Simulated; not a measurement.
Total energies of Cu(PH3)(vinyl) (C2H6CuP) from the program at PBE-D4/def2-TZVP, gas phase (1 Eh = 27.2114 eV = 2625.5 kJ/mol). The reference geometry is relaxed at r2SCAN-D4/def2-SVP.

Cartesian coordinates in Å:
```
Cu 0.358 -0.148 -0.092
P 1.505 0.541 -1.817
H 1.013 0.334 -3.137
H 2.818 0.038 -2.040
H 1.820 1.921 -1.964
C -0.638 -0.741 1.403
C -1.854 -0.276 1.754
H -0.240 -1.526 2.072
H -2.377 0.505 1.185
H -2.405 -0.647 2.634
```

| state | geometry | energy (Eh) |
| --- | --- | --- |
| charge 0 singlet | reference | -2061.20523 |
| charge 1 doublet | reference | -2060.91185 |
| charge 0 triplet | relaxed at r2SCAN-D4/def2-SVP | -2061.12149 |
| free Cu atom (doublet) | – | -1640.24447 |
| free P atom (quartet) | – | -341.10299 |
| free H atom (doublet) | – | -0.49962 |
| free C atom (triplet) | – | -37.79597 |

(1) Work out the vertical ionisation energy to the doublet.

(2) Which of the charge 0 states is lowest, and how far above it are the others?

(3) What is the binding energy per atom against free atoms?

(1) E(charge 1 doublet) − E(charge 0 singlet) = -2060.91185 − (-2061.20523) = 0.29338 Eh = 7.98 eV. For comparison, −ε of the highest occupied level is 4.99 eV at this level, 2.99 eV less.

(2) The singlet. triplet: -2061.12149 − (-2061.20523) = 0.08374 Eh = 219.9 kJ/mol. The triplet differs in its bonds from the reference.

(3) Atoms: 1 × (-1640.24447) + 1 × (-341.10299) + 6 × (-0.49962) + 2 × (-37.79597) = -2059.93712 Eh. Binding: -2059.93712 − (-2061.20523) = 1.26811 Eh = 34.51 eV, or 3.45 eV for each of 10 atoms (no zero-point energy, no counterpoise term).

Time and hardware: 3 timed runs behind this (PBE-D4/def2-TZVP single point; inputs of 10 atoms) needed 2.4 to 5.5 s of wall time each, on 4 threads of Arm Neoverse V1. Launch command: `dft run in.yaml --threads 4 --pin off --events-out ev --progress --plain --max-ram 3916MiB`. The hosts were shared, and the program was a development build.
